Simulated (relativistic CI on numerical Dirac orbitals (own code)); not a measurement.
## Level scheme of Fl LXV

Computed by Dirac-Coulomb-Breit CI, orbitals from a KLI potential per configuration, a model potential for QED, unscaled Slater integrals (own radial code, finite nucleus).

Configurations in the expansion (outside the closed core [Ar] 3d10): 4s²4p⁶4d¹⁰4f⁴, 4s²4p⁶4d⁹4f⁵, 4s²4p⁶4d¹⁰4f³5s, 4s²4p⁵4d¹⁰4f⁵, 4s²4p⁶4d¹⁰4f²5s², 4s²4p⁶4d¹⁰4f³5p, 4s²4p⁶4d⁹4f⁴5s, 4s4p⁶4d¹⁰4f⁵, 4s²4p⁶4d¹⁰4f²5s5p, 4s²4p⁶4d¹⁰4f³5d, 4s²4p⁶4d⁹4f³5s², 4s²4p⁶4d¹⁰4f²5s5d, 4s²4p⁶4d¹⁰4f²5p², 4s²4p⁶4d¹⁰4f³5f, 4s²4p⁶4d¹⁰4f³5g, 4s²4p⁶4d¹⁰4f²5p5d, 4p⁶4d¹⁰4f⁶, 4s²4p⁶4d¹⁰4f³6s, 4s²4p⁵4d¹⁰4f³5s², 4s²4p⁶4d¹⁰4f³6d. Levels of other configurations are missing.

| No. | Configuration | Term | J | E (10³ cm⁻¹) | % | Next component (%) | Landé g | Lifetime (s) |
| --- | --- | --- | --- | --- | --- | --- | --- | --- |
| 41 | 4s²4p⁶4d¹⁰4f⁴ | ¹I | 6 | 858.9 | 34 | 26 ³H | 1.053 | 1.82e-06 |
| 42 | 4s²4p⁶4d¹⁰4f⁴ | ¹N | 10 | 869.9 | 61 | 39 ³M | 1.028 | 6.58e-04 |
| 43 | 4s²4p⁶4d¹⁰4f⁴ | ³H | 4 | 889.5 | 40 | 29 ³F | 1.086 | 9.34e-07 |
| 44 | 4s²4p⁶4d¹⁰4f⁴ | ³H | 5 | 893.7 | 31 | 20 ³I | 1.054 | 1.48e-06 |
| 45 | 4s²4p⁶4d¹⁰4f⁴ | ³K | 6 | 900.5 | 42 | 26 ⁵G | 1.058 | 1.05e-06 |
| 46 | 4s²4p⁶4d¹⁰4f⁴ | ⁵D | 2 | 913.9 | 55 | 15 ¹D | 1.284 | 6.15e-07 |
| 47 | 4s²4p⁶4d¹⁰4f⁴ | ³H | 5 | 917.9 | 30 | 19 ³G | 1.105 | 1.33e-06 |
| 48 | 4s²4p⁶4d¹⁰4f⁴ | ³G | 4 | 920.1 | 51 | 26 ³H | 0.980 | 1.62e-06 |
| 49 | 4s²4p⁶4d¹⁰4f⁴ | ³F | 3 | 921.1 | 46 | 26 ³G | 1.070 | 1.07e-06 |
| 50 | 4s²4p⁶4d¹⁰4f⁴ | ¹L | 8 | 925.5 | 54 | 43 ³K | 1.040 | 5.72e-06 |
| 51 | 4s²4p⁶4d¹⁰4f⁴ | ³G | 3 | 928.5 | 33 | 20 ¹F | 1.047 | 2.02e-06 |
| 52 | 4s²4p⁶4d¹⁰4f⁴ | ³K | 7 | 943.2 | 53 | 43 ³I | 1.060 | 1.85e-06 |
| 53 | 4s²4p⁶4d¹⁰4f⁴ | ⁵D | 0 | 945.0 | 58 | 29 ¹S |  | 4.06e-07 |
| 54 | 4s²4p⁶4d¹⁰4f⁴ | ³H | 5 | 974.7 | 40 | 25 ³I | 0.993 | 1.45e-06 |
| 55 | 4s²4p⁶4d¹⁰4f⁴ | ¹I | 6 | 980.1 | 50 | 29 ³I | 1.021 | 5.95e-06 |
| 56 | 4s²4p⁶4d¹⁰4f⁴ | ³G | 3 | 983.9 | 42 | 26 ³D | 1.000 | 8.96e-07 |
| 57 | 4s²4p⁶4d¹⁰4f⁴ | ³G | 4 | 993.1 | 30 | 27 ³F | 1.032 | 1.77e-06 |
| 58 | 4s²4p⁶4d¹⁰4f⁴ | ³P | 2 | 996.0 | 33 | 27 ³F | 1.092 | 3.04e-06 |
| 59 | 4s²4p⁶4d¹⁰4f⁴ | ³P | 1 | 1017.1 | 44 | 41 ³D | 1.067 | 8.02e-07 |
| 60 | 4s²4p⁶4d¹⁰4f⁴ | ³H | 4 | 1059.0 | 46 | 20 ¹G | 0.959 | 8.51e-07 |
| 61 | 4s²4p⁶4d¹⁰4f⁴ | ³F | 2 | 1075.7 | 54 | 31 ³P | 0.983 | 6.32e-07 |
| 62 | 4s²4p⁶4d¹⁰4f⁴ | ³H | 6 | 1090.7 | 67 | 18 ¹I | 1.126 | 1.66e-06 |
| 63 | 4s²4p⁶4d¹⁰4f⁴ | ⁵I | 7 | 1126.4 | 46 | 44 ³K | 1.070 | 3.34e-07 |
| 64 | 4s²4p⁶4d¹⁰4f⁴ | ¹G | 4 | 1132.8 | 44 | 31 ³F | 1.075 | 4.04e-06 |
| 65 | 4s²4p⁶4d¹⁰4f⁴ | ⁵I | 8 | 1147.6 | 47 | 24 ¹L | 1.089 | 4.72e-07 |
| 66 | 4s²4p⁶4d¹⁰4f⁴ | ³L | 9 | 1195.2 | 74 | 26 ³M | 1.074 | 7.95e-07 |
| 67 | 4s²4p⁶4d¹⁰4f⁴ | ³G | 4 | 1200.8 | 38 | 26 ³H | 1.037 | 3.53e-07 |
| 68 | 4s²4p⁶4d¹⁰4f⁴ | ⁵F | 5 | 1201.6 | 27 | 21 ³I | 1.108 | 3.64e-07 |
| 69 | 4s²4p⁶4d¹⁰4f⁴ | ³D | 1 | 1207.5 | 56 | 27 ³P | 0.684 | 3.91e-07 |
| 70 | 4s²4p⁶4d¹⁰4f⁴ | ³F | 2 | 1209.6 | 31 | 30 ³P | 1.260 | 5.05e-07 |
| 71 | 4s²4p⁶4d¹⁰4f⁴ | ³F | 3 | 1209.8 | 38 | 36 ³D | 1.190 | 4.53e-07 |
| 72 | 4s²4p⁶4d¹⁰4f⁴ | ³H | 6 | 1211.0 | 60 | 13 ³I | 1.128 | 6.01e-07 |
| 73 | 4s²4p⁶4d¹⁰4f⁴ | ¹D | 2 | 1232.0 | 35 | 25 ³D | 1.105 | 1.75e-06 |
| 74 | 4s²4p⁶4d¹⁰4f⁴ | ³I | 7 | 1235.2 | 52 | 33 ¹K | 1.057 | 7.67e-07 |
| 75 | 4s²4p⁶4d¹⁰4f⁴ | ³M | 10 | 1237.9 | 61 | 39 ¹N | 1.050 | 8.40e-07 |
| 76 | 4s²4p⁶4d¹⁰4f⁴ | ¹G | 4 | 1255.2 | 44 | 21 ³F | 1.070 | 5.42e-07 |
| 77 | 4s²4p⁶4d¹⁰4f⁴ | ³H | 5 | 1263.2 | 30 | 25 ⁵G | 1.146 | 3.94e-07 |
| 78 | 4s²4p⁶4d¹⁰4f⁴ | ³F | 3 | 1267.3 | 40 | 34 ³G | 0.952 | 3.30e-07 |
| 79 | 4s²4p⁶4d¹⁰4f⁴ | ³H | 6 | 1271.7 | 30 | 28 ¹I | 1.053 | 6.10e-07 |
| 80 | 4s²4p⁶4d¹⁰4f⁴ | ³G | 5 | 1278.2 | 49 | 31 ³H | 1.078 | 6.03e-07 |
| 81 | 4s²4p⁶4d¹⁰4f⁴ | ¹I | 6 | 1279.7 | 31 | 26 ³H | 1.085 | 6.15e-07 |
| 82 | 4s²4p⁶4d¹⁰4f⁴ | ³H | 4 | 1289.0 | 30 | 27 ¹G | 1.076 | 4.98e-07 |
| 83 | 4s²4p⁶4d¹⁰4f⁴ | ¹D | 2 | 1289.7 | 58 | 18 ³F | 0.971 | 7.80e-07 |
| 84 | 4s²4p⁶4d¹⁰4f⁴ | ³F | 3 | 1301.6 | 40 | 29 ⁵D | 1.176 | 4.19e-07 |
| 85 | 4s²4p⁶4d¹⁰4f⁴ | ³K | 8 | 1308.6 | 50 | 44 ¹L | 1.050 | 8.10e-07 |
| 86 | 4s²4p⁶4d¹⁰4f⁴ | ³P | 0 | 1311.1 | 63 | 37 ¹S |  | 1.64e-06 |
| 87 | 4s²4p⁶4d¹⁰4f⁴ | ³I | 7 | 1329.6 | 54 | 31 ³K | 1.072 | 7.59e-07 |
| 88 | 4s²4p⁶4d¹⁰4f⁴ | ³H | 4 | 1351.1 | 45 | 32 ³F | 0.998 | 5.41e-07 |
| 89 | 4s²4p⁶4d¹⁰4f⁴ | ³F | 2 | 1367.5 | 47 | 33 ³P | 1.024 | 4.42e-07 |
| 90 | 4s²4p⁶4d¹⁰4f⁴ | ³D | 1 | 1370.2 | 42 | 34 ³P | 1.065 | 3.26e-07 |
| 91 | 4s²4p⁶4d¹⁰4f⁴ | ¹F | 3 | 1371.2 | 50 | 21 ³D | 1.033 | 7.58e-07 |
| 92 | 4s²4p⁶4d¹⁰4f⁴ | ³G | 5 | 1373.7 | 43 | 28 ³H | 1.064 | 6.16e-07 |
| 93 | 4s²4p⁶4d¹⁰4f⁴ | ¹G | 4 | 1454.9 | 54 | 25 ³F | 1.056 | 6.67e-07 |
| 94 | 4s²4p⁶4d¹⁰4f⁴ | ³F | 3 | 1466.5 | 66 | 17 ³D | 1.075 | 6.22e-07 |
| 95 | 4s²4p⁶4d¹⁰4f⁴ | ¹I | 6 | 1468.4 | 59 | 23 ³H | 1.024 | 5.99e-07 |
| 96 | 4s²4p⁶4d¹⁰4f⁴ | ³H | 5 | 1490.7 | 51 | 43 ¹H | 1.015 | 7.28e-07 |
| 97 | 4s²4p⁶4d¹⁰4f⁴ | ³P | 1 | 1507.0 | 81 | 16 ³D | 1.329 | 5.35e-07 |
| 98 | 4s²4p⁶4d¹⁰4f⁴ | ¹S | 0 | 1521.3 | 75 | 21 ³P |  | 8.20e-07 |
| 99 | 4s²4p⁶4d¹⁰4f⁴ | ¹D | 2 | 1528.0 | 58 | 24 ³P | 1.109 | 6.57e-07 |
| 100 | 4s²4p⁶4d¹⁰4f⁴ | ³K | 8 | 1543.8 | 48 | 25 ⁵I | 1.109 | 3.43e-07 |
| 101 | 4s²4p⁶4d¹⁰4f⁴ | ³G | 5 | 1623.7 | 38 | 22 ¹H | 1.101 | 3.37e-07 |
| 102 | 4s²4p⁶4d¹⁰4f⁴ | ¹D | 2 | 1626.5 | 28 | 26 ³D | 1.109 | 3.35e-07 |
| 103 | 4s²4p⁶4d¹⁰4f⁴ | ³H | 6 | 1701.4 | 50 | 18 ¹I | 1.111 | 2.98e-07 |
| 104 | 4s²4p⁶4d¹⁰4f⁴ | ³F | 4 | 1713.1 | 41 | 24 ¹G | 1.130 | 3.00e-07 |
| 105 | 4s²4p⁶4d¹⁰4f⁴ | ³F | 4 | 1725.5 | 30 | 28 ¹G | 1.073 | 3.21e-07 |
| 106 | 4s²4p⁶4d¹⁰4f⁴ | ¹D | 2 | 1806.2 | 34 | 23 ³D | 1.085 | 2.93e-07 |
| 107 | 4s²4p⁶4d¹⁰4f⁴ | ³P | 0 | 1956.2 | 53 | 43 ¹S |  | 2.40e-07 |
| 108 | 4s²4p⁶4d⁹4f⁵ | ³G° | 4 | 3403.6 | 17 | 14 ³H° | 1.018 | 8.81e-11 |
| 109 | 4s²4p⁶4d⁹4f⁵ | ³F° | 3 | 3420.9 | 16 | 15 ⁵G° | 0.999 | 9.10e-11 |
| 110 | 4s²4p⁶4d⁹4f⁵ | ⁵F° | 2 | 3448.9 | 17 | 15 ³D° | 1.029 | 1.77e-10 |

Energies count from the lowest computed level; ° marks odd parity; lifetimes are radiative, by E1, M1, E2, M2 decay to levels of this space only.

The mean weight of the leading LS term, summed over parents, in these 70 levels is 45 %, and that of the leading jj configuration (from the same eigenvectors) 95 %, so jj coupling describes them better and the LS labels are nominal.

At this charge energies of transitions that change n are usually good to better than 1 %, and those within a shell (Δn = 0) to a few per cent.

LS names give the leading component of a level, which can be under half, so a name can repeat, a term be missing and a line seem to break the LS rules.

Time and hardware: the calculation behind this took 12 s of wall time on one thread (processor not recorded).
